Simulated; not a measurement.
`[CH3][In]([CH3])[NH2]` + H₂Te → `[CH3][In]([NH2])[TeH]` + CH₄  (ligand exchange at the In–C bond)

Gas-phase electronic energies from the program, PBE0-D4/def2-TZVP geometries. CCSD(T)/CBS is the MP2 limit (def2-TZVPP, def2-QZVPP) plus CCSD(T) − MP2 in def2-TZVPP, frozen cores. This one scheme is used for every species. Functionals use def2-TZVPP. B3LYP here is the variant with VWN-RPA as its local correlation; programs differ in this. def2 core potentials past Kr. For In, Te outer-core shells are correlated without core-valence functions, which leaves a few kJ/mol of doubt a bond. Each species was taken in one conformer, which may not be the lowest.

```csv
level,ΔE (kJ/mol),difference from CCSD(T)/CBS
r2SCAN-D4,-160.8,-0.2
B3LYP-D4,-158.8,1.8
BHLYP-D4,-166.4,-5.8
CAM-B3LYP-D4,-153.1,7.5
BHLYP,-160.8,-0.2
CAM-B3LYP,-150.9,9.7
HF/def2-TZVPP,-167.9,-7.3
CCSD/def2-TZVPP,-150.9,9.7
CCSD(T)/def2-TZVPP,-150.9,9.7
HF/CBS(def2),-166.9,-6.3
CCSD(T)/CBS,-160.6,0
```

(1) What do rigid-rotor, harmonic-oscillator terms from PBE0-D4/def2-TZVP frequencies (298.15 K, 1 bar) make of the CCSD(T)/CBS value? (Best estimate.)

Largest T1 diagnostic among the species: 0.013.

Results:

(1) The program gave: ΔZPE = +12.8 kJ/mol, ΔH = -148.0 kJ/mol, ΔS = -34 J/(mol·K), ΔG = -137.9 kJ/mol. Modes under 50 cm⁻¹ make the entropy rough.

Leaving LDA and LC-ωPBE aside and taking each functional with its dispersion term where it has one, the values, not all of them listed here, spread over 13.8 kJ/mol, from BHLYP-D4 to ωB97M-V. LDA lies +4.6 kJ/mol from PBE without D4. In def2-TZVPP, CCSD(T) changes the Hartree–Fock value by +17.0 kJ/mol (the triples alone add −0.0 kJ/mol) and MP2 changes it by +7.6 kJ/mol.

CCSD(T)/CBS has its own doubt, a few kJ/mol and more with outer-core shells, so smaller differences from it don't rank the levels.

Wall times of runs on species here (3 to 12 atoms): PBE0-D4/def2-TZVPP single point (4 runs), 0.25 to 9 s each on 2 to 4 threads; r2SCAN-D4/def2-TZVPP single point (4 runs), 0.6 to 10 s each on 2 to 4 threads; wB97M-V/def2-TZVPP single point (4 runs), 0.9 to 23 s each on 2 to 4 threads; PBE0-D4/def2-TZVP vibrational analysis (4 runs), 1.5 s to 2.6 min each on 2 to 4 threads, plus one NVIDIA H100 GPU for one of the runs. They ran on AMD EPYC 7R13 or Arm Neoverse V2 (where recorded). Some hosts and some GPUs were shared with other jobs. The program was a development build.
